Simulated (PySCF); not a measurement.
# A single-point calculation

Ra(P5)2 (singlet). PySCF 2.14.0, RKS PBE0, Ra CRENBL with ECP78, P def2-SVP; non-relativistic Hamiltonian with scalar-relativistic core potentials where named; density fitting; no spin-orbit coupling. Purpose: singlet excitations, Tamm-Dancoff PBE0.

```python
mol = gto.M(atom='''
Ra    -0.00000     0.00000    -0.00000
P     -0.00000     1.82135     3.02662
P     -1.73221     0.56282     3.02662
P     -1.07056    -1.47351     3.02662
P      1.07057    -1.47350     3.02662
P      1.73221     0.56283     3.02662
P      0.00000    -1.82135    -3.02662
P     -1.73221    -0.56283    -3.02662
P     -1.07057     1.47350    -3.02662
P      1.07056     1.47351    -3.02662
P      1.73221    -0.56282    -3.02662''',
    basis={'Ra': 'CRENBL', 'P': 'def2-SVP'},
    ecp={'Ra': 'CRENBL'},
    charge=0, spin=0)
mf = dft.RKS(mol, xc='PBE0')
mf.grids.atom_grid = (50, 194)
mf = mf.density_fit()  # fitting sets: Ra AutoAux, P def2-universal-JKFIT
mf.conv_tol = 1e-08; mf.max_cycle = 55
mf.kernel(dm0)  # dm0: converged density of the relaxed state
td = mf.TDA(); td.nstates = 8; td.kernel()
```

Run from Python with OMP_NUM_THREADS=4; the lines above give its settings. Where DIIS fails, smearing, a level shift and second-order steps follow.
It took 110 s on 4 threads of Intel(R) Xeon(R) Platinum 8488C (Sapphire Rapids), on a shared host, from an already converged density.

(1) Where do the frontier levels lie, over both spins?

(2) What are the Mulliken charges and spins?

(3) Which singlet excitations follow (Tamm-Dancoff, 8 states)?

The geometry was relaxed with PBE (Ra CRENBL with ECP78, P def2-SVP).

## Answers

(1) HOMO -7.39 eV, LUMO -3.40 eV. 

(2) 
```
atom  charge (e)  spin (e)
 Ra1       0.992     0.000
  P2      -0.099     0.000
  P3      -0.099     0.000
  P4      -0.099     0.000
  P5      -0.099     0.000
  P6      -0.099     0.000
  P7      -0.099     0.000
  P8      -0.099     0.000
  P9      -0.099     0.000
 P10      -0.099     0.000
 P11      -0.099     0.000
```

(3) 
```csv
state,eV,oscillator strength
1,2.93,0.0000
2,2.93,0.0000
3,2.94,0.0000
4,2.94,0.0000
5,2.94,0.0000
6,2.94,0.0000
7,2.96,0.0000
8,2.96,0.0000
```
Functionals without range separation put charge-transfer states too low; the basis has no diffuse functions.
